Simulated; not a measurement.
Calculated with an electronic-structure code (gas phase, PBE0-D4/def2-TZVP geometries, no zero-point term in ΔE). CCSD(T)/CBS adds triple-zeta CCSD(T) − MP2 to the extrapolated MP2 energy (def2 sets, frozen cores). This one scheme is used for every species. DFT in def2-TZVPP. B3LYP here is the variant with VWN-RPA as its local correlation; programs differ in this. Each species was taken in one conformer, which may not be the lowest.

Consider the silylene formation by 1,1-elimination: `O[SiH](Cl)CF` → `FCCl` + `O[SiH]`.

```tsv
level	ΔE (kcal/mol)	difference from CCSD(T)/CBS
PBE-D4	77.0	-3.3
PBE0-D4	81.4	1.1
B3LYP-D4	78.0	-2.3
B2PLYP	77.8	-2.5
PBE	74.7	-5.6
PBE0	79.4	-0.9
CCSD/def2-TZVPP	78.1	-2.2
CCSD(T)/def2-TZVPP	78.0	-2.3
MP2/def2-QZVPP	84.1	3.8
CCSD/CBS(def2)	80.3	0.0
CCSD(T)/CBS	80.3	0
```

Largest T1 diagnostic among the species: 0.016.

From PBE to PBE0 (25 % exact exchange), in def2-TZVPP and without D4, ΔE moves by +4.7 kcal/mol. The D4 term adds +3.6 kcal/mol with B3LYP and +2.0 kcal/mol with PBE0; it sums over pairs of atoms, weighted by their polarisabilities, and B3LYP, whose exchange is more repulsive, gets the larger term.

CCSD(T)/CBS has its own doubt, a few kJ/mol and more with outer-core shells, so smaller differences from it don't rank the levels.

Wall times of runs on species here (4 to 9 atoms): PBE0-D4/def2-TZVPP single point (3 runs), 0.3 to 2.9 s each; B3LYP-D4/def2-TZVPP single point (3 runs), 0.4 to 4.6 s each; CCSD(T)/def2-QZVPP single point (2 runs), 8.5 to 20 s each; MP2/def2-QZVPP single point, 22 s. They ran on 4 threads of Arm Neoverse V1 or Arm Neoverse V2. The hosts were shared, and the program was a development build.
